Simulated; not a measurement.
```yaml
crystal:
  periodic: [false, false, false]
  atoms:
    - {symbol: W, position_ang: [0.377582, 0.342452, -0.691226]}
    - {symbol: S, position_ang: [0.337897, 0.370162, 1.929856]}
    - {symbol: C, position_ang: [-0.946824, -0.843437, 2.386449]}
    - {symbol: H, position_ang: [-1.940005, -0.565677, 1.992941]}
    - {symbol: H, position_ang: [-1.016817, -0.885392, 3.486946]}
    - {symbol: H, position_ang: [-0.709825, -1.858114, 2.022162]}
    - {symbol: C, position_ang: [0.418961, 0.328809, -2.683104]}
    - {symbol: O, position_ang: [0.433681, 0.311760, -3.854642]}
    - {symbol: C, position_ang: [2.432040, 0.343184, -0.571303]}
    - {symbol: O, position_ang: [3.588608, 0.341663, -0.497684]}
    - {symbol: C, position_ang: [-1.676430, 0.358979, -0.656012]}
    - {symbol: O, position_ang: [-2.835974, 0.376309, -0.619109]}
    - {symbol: C, position_ang: [0.392726, 2.398603, -0.613070]}
    - {symbol: O, position_ang: [0.398048, 3.556000, -0.555936]}
    - {symbol: C, position_ang: [0.371781, -1.709230, -0.581611]}
    - {symbol: O, position_ang: [0.374529, -2.866070, -0.494647]}
basis:
  gaussian: {orbitals: def2-TZVPD}
magnetization: {spin_polarized: true, initial_magnetization: 1}
hamiltonian: {xc: pbe0, dispersion: d4}
scf: {omitted_lower_state_checks: [starts]}
output: {orbitals: {seedname: orbitals}}
```

```sh
$ dft run in.yaml --threads 4 --pin off --events-out ev --progress --plain --max-ram 6963MiB
```

Task: Does this run fit into the memory that it is given?

Result: No. It has 538 basis functions, and the program plans for 10 GiB where 7 GiB are given.

The PBE0-D4/def2-TZVPD single point behind this (16 atoms in its input) lasted 18 s of wall time on 4 threads of Arm Neoverse V2. The host was shared with other jobs. The program was a development build.
